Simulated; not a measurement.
`C[Si](C)(F)I` + H₂ → `C[SiH](C)I` + H–F  (hydrogenolysis of the Si–F bond)

Gas-phase electronic energies from the program, PBE0-D4/def2-TZVP geometries. CBS: MP2 limit from def2 TZ/QZ plus the TZ coupled-cluster correction, frozen cores. This one scheme is used for every species. Functionals use def2-TZVPP. Elements past krypton have def2 core potentials. For I outer-core shells are correlated without core-valence functions, which leaves a few kJ/mol of doubt a bond.

`C[Si](C)(F)I`:

Cartesian coordinates in Å:
```
C -0.200 -0.840 -1.353
Si -0.454 0.422 -0.024
C 0.855 0.445 1.283
F -0.510 1.868 -0.707
I -2.635 0.054 1.028
H -0.191 -1.846 -0.929
H -0.999 -0.787 -2.094
H 0.755 -0.665 -1.857
H 0.899 -0.517 1.798
H 0.649 1.221 2.022
H 1.831 0.644 0.832
```

H₂:

Cartesian coordinates in Å:
```
H 0.308 0.162 0.134
H -0.308 -0.162 -0.134
```

`C[SiH](C)I`:

Cartesian coordinates in Å:
```
C 0.200 -0.075 1.582
Si -0.191 -0.611 -0.158
C 0.244 0.686 -1.421
I -2.605 -1.069 -0.309
H -0.336 0.842 1.834
H 1.273 0.112 1.681
H -0.083 -0.846 2.301
H 0.482 -1.898 -0.474
H -0.290 1.617 -1.219
H 1.319 0.889 -1.390
H -0.014 0.353 -2.428
```

H–F:

Z-matrix (Å, degrees):
```
F
H 1 0.920
```

Task: Is it downhill or uphill in electronic energy at CCSD(T)/CBS, and by how much? (Estimate.)

Result: Computed: Uphill: ΔE = +1.28 eV.

Task: What do these levels give: ωB97M-V, B2PLYP, PBE, PBE0, HF/def2-TZVPP, MP2/def2-TZVPP, CCSD(T)/def2-TZVPP, MP2/def2-QZVPP, SCS-MP2/def2-QZVPP, HF/CBS(def2), MP2/CBS(def2), CCSD/CBS(def2)? (Estimate.)

Result: The calculation gave: ωB97M-V 1.34, B2PLYP 1.32, PBE 1.23, PBE0 1.21, HF/def2-TZVPP 1.27, MP2/def2-TZVPP 1.30, CCSD(T)/def2-TZVPP 1.27, MP2/def2-QZVPP 1.32, SCS-MP2/def2-QZVPP 1.31, HF/CBS(def2) 1.29, MP2/CBS(def2) 1.32, CCSD/CBS(def2) 1.26 eV.

Largest T1 diagnostic among the species: 0.009.

The D4 term adds +0.04 eV with B3LYP and +0.02 eV with PBE0; it sums over pairs of atoms, weighted by their polarisabilities, and B3LYP, whose exchange is more repulsive, gets the larger term.

B3LYP here is the variant with VWN-RPA as its local correlation; programs differ in this.

Wall times of runs on species here (2 to 11 atoms): B97M-V/def2-TZVPP single point (3 runs), 0.15 to 12 s each on 2 to 4 threads; PBE0-D4/def2-TZVP vibrational analysis (3 runs), 0.15 s to 2.9 min each on 2 to 4 threads; wB97M-V/def2-TZVPP single point (4 runs), 0.15 to 18 s each on 2 to 4 threads; MP2/def2-QZVPP single point (2 runs), 5.5 to 24 s each on 2 to 4 threads, plus one NVIDIA H100 GPU for one of the runs. They ran on AMD EPYC 7R13 or Arm Neoverse V2 (where recorded). Some hosts and some GPUs were shared, and the program was a development build.
